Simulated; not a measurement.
Input (BHLYP/def2-TZVPD):

Input:
```yaml
crystal:
  periodic: [false, false, false]
  atoms:
    - {symbol: Si, position_ang: [1.46928937, -0.47631044, -0.20572601]}
    - {symbol: O, position_ang: [1.74412362, -0.07825542, -1.66767646]}
    - {symbol: Br, position_ang: [-0.98637257, 0.20841113, 0.46347359]}
basis:
  gaussian:
    orbitals: def2-TZVPD
hamiltonian:
  xc: {name: BHLYP}
total_charge: -1
output: {forces: true}
```

Output:

```
Functional definition: BHLYP
integrals: 0.06 GiB planned
1016 factors; their error is unknown
mean field: 0.57 GiB planned
mean field evaluation 1: about -79971.8881 eV, gradient 2.9e1 eV
mean field evaluation 2: about -79967.2863 eV, gradient 5.8e1 eV
mean field evaluation 4: about -79973.5473 eV, gradient 1.0e0 eV
mean field evaluation 8: about -79974.2208 eV, gradient 7.1e-1 eV
mean field evaluation 16: about -79974.2210 eV, gradient 7.7e-5 eV
mean field -79974.22104683 eV, -2938.9984149971 hartree, gradient 7.7e-5 eV, S^2 0.000000; 0 other end points of the search recorded, 0 dependent functions left out
the calculation of the forces begins
reference -79974.22119228 eV, -2938.9984203423 hartree; 29, 29 occupied and 111, 111 virtual orbitals, 1016 factors
Total energy: -79974.22119228 eV, -2938.9984203423 hartree
Atom 0 at     1.469289    -0.476310    -0.205726 Å, force     0.091963     0.294738    -0.961223 eV/Å
Atom 1 at     1.744124    -0.078255    -1.667676 Å, force    -0.214580    -0.265605     1.009415 eV/Å
Atom 2 at    -0.986373     0.208411     0.463474 Å, force     0.122617    -0.029133    -0.048192 eV/Å
Dipole moment:    -0.295547    -0.074990     0.540465 e Å
```
